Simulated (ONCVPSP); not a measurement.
**thorium (Th): one change to an ONCV potential, before and after**

ONCVPSP 4.0.1 input, shortened (lines: element, Z, core and valence counts, functional; n l f; lmax; l rc ep ncon nbas qcut; lloc lpopt rc5 dvloc0; l nproj debl; icmod fcfact rcfact), PBE, scalar-relativistic:

```
  Th 90.00   14    3        4      upf
    1    0    2.00
    2    0    2.00
    2    1    6.00
    3    0    2.00
    3    1    6.00
    3    2   10.00
    4    0    2.00
    4    1    6.00
    4    2   10.00
    4    3   14.00
    5    0    2.00
    5    1    6.00
    5    2   10.00
    6    0    2.00
    6    1    6.00
    6    2    2.00
    7    0    2.00
    3
    0    3.50    0.00    5   10    1.70
    1    2.85    0.00    4    7    4.20
    2    3.55    0.00    4    8    4.10
    3    2.75    0.12    4    8    4.10
    4    5    2.05    2.00
    0    3    2.70
    1    2    3.00
    2    2    2.20
    3    2    3.70
    3    4.75    1.30
```

In the f channel the program set the typed energies aside and used -0.140, 3.560 Ha.

Change: d: rc 4.9.

Cutoffs: the cutoffs (Ha) at which the residual kinetic energy of the hardest occupied pseudo-wave falls to 1 and 0.1 mHa per electron; they do not see the model core or the augmentation charge, which bear on the density cutoff. Errors are all-electron minus pseudo energies relative to the spin-unpolarised reference configuration.

**Question.** Predict the effect on cutoff, ghosts and configuration errors.

**Answer.** The potential gets neither clearly harder nor softer (4.6 Ha and 7.2 Ha → 4.2 Ha and 7.2 Ha); the p channel sets the loose cutoff, while the largest relative change is in d, which becomes softer; of the 4 tests that both files solve, the error grows in 2 and shrinks in 1 by more than 15 % and 0.3 meV (median size 27.9 → 37.8 meV); neither file shows a bound ghost.

| quantity | base | changed |
| --- | --- | --- |
| cutoff, loose | 4.6 Ha | 4.2 Ha |
| cutoff, tight | 7.2 Ha | 7.2 Ha |
| loose cutoff by channel | s 1.9 Ha, p 4.2 Ha, d 4.6 Ha | s 1.9 Ha, p 4.2 Ha, d 3.9 Ha |
| bound ghosts | none | none |
| GHOST(+) flags under 300 eV | s at 64.2 eV | s at 64.2 eV |
| error for 6p6 6d2 7s1, meV [ΔE 6.89 eV] | -5.5 | -9.0 |
| error for 6p6 6d2 7s0, meV [ΔE 19.07 eV] | -17 | -39 |
| error for 6p6 6d1 7s0, meV [ΔE 37.89 eV] | +38 | +37 |
| error for 6p6 6d3 7s0, meV [ΔE 7.80 eV] | -51 | -41 |
| s: phases at 3.56 bohr within 0.05 rad from the reference energy up to (Ha; the scan ends near 5) | 1.4 | 1.4 |
| p: phases at 2.89 bohr within 0.05 rad from the reference energy up to (Ha; the scan ends near 5) | 3.8 | 3.8 |
| f: phases at 2.78 bohr within 0.05 rad from the reference energy up to (Ha; the scan ends near 5) | 0.2 | 0.2 |
| rms error of d²Exc/dni dnj with the model core, mHa | 0.52 | 0.59 |

Base: The cutoffs count occupied waves only; projector 2 of the f channel, the hardest unoccupied one, needs 48 Ha at the loose tolerance. Changed file: The cutoffs count occupied waves only; projector 2 of the f channel, the hardest unoccupied one, needs 48 Ha at the loose tolerance.

Run times: of two timed runs behind this, the shorter took 5 s of wall time and the longer 5.2 s, on one thread (processor not recorded).
